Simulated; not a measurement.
`C[O][Sn]([F])([F])[F]` and `C[O][Sn]([NH2])([F])[F]` differ in one atom or group.

PBE0-D4/def2-TZVP geometries, multiplicity 1. Each molecule was computed in one conformer, which needn't be the lowest.

Elements past krypton have def2 core potentials.

```
                                      property  `C[O][Sn]([F])([F])[F]`
            HOMO energy (PBE0/def2-TZVPP) / eV                    -9.21
           HOMO–LUMO gap (PBE/def2-TZVPP) / eV                     3.63
         HOMO–LUMO gap (B3LYP/def2-TZVPP) / eV                     5.69
         LUMO energy (ωB97M-V/def2-TZVPP) / eV                    -0.77
zero-point energy (PBE0-D4/def2-TZVP) / kJ/mol                    125.3
             HOMO energy (PBE/def2-TZVPP) / eV                    -7.53
```

Question: Give the same properties after the change, and the shifts. (An estimate is asked.)

Answer: the program gave:
| property | `C[O][Sn]([NH2])([F])[F]` | shift |
| --- | --- | --- |
| HOMO energy (PBE0/def2-TZVPP) / eV | -8.48 | 0.73 |
| HOMO–LUMO gap (PBE/def2-TZVPP) / eV | 4.00 | 0.37 |
| HOMO–LUMO gap (B3LYP/def2-TZVPP) / eV | 6.01 | 0.32 |
| LUMO energy (ωB97M-V/def2-TZVPP) / eV | 0.14 | 0.91 |
| zero-point energy (PBE0-D4/def2-TZVP) / kJ/mol | 186.4 | 61.1 |
| HOMO energy (PBE/def2-TZVPP) / eV | -6.86 | 0.67 |

With PBE0 the HOMO rises by 0.73 eV and the LUMO rises by 1.04 eV, so the gap widens by about 0.31 eV. PBE moves the HOMO by 0.67 eV and ωB97M-V by 0.73 eV. The zero-point energy changes by 61.1 kJ/mol with +6 modes.

B3LYP here is the variant with VWN-RPA as its local correlation; programs differ in this.

Positive LUMOs are unbound, so they and the gaps depend on the basis.

Wall-clock times of runs on species here (9 to 11 atoms): PBE0-D4/def2-TZVPP single point (2 runs), 3.2 to 5.5 s each on 2 to 4 threads; B97M-V/def2-TZVPP single point (2 runs), 6.5 to 15 s each on 2 to 4 threads; PBE0-D4/def2-TZVP relaxation (2 runs), 25 to 48 s each on 2 to 4 threads, plus one NVIDIA H100 GPU for one of the runs; PBE0-D4/def2-TZVP vibrational analysis (2 runs), 98 s to 2.4 min each on 2 to 4 threads, plus one NVIDIA H100 GPU for one of the runs. The processor wasn't recorded. Some GPUs were shared, and the program was a development build.
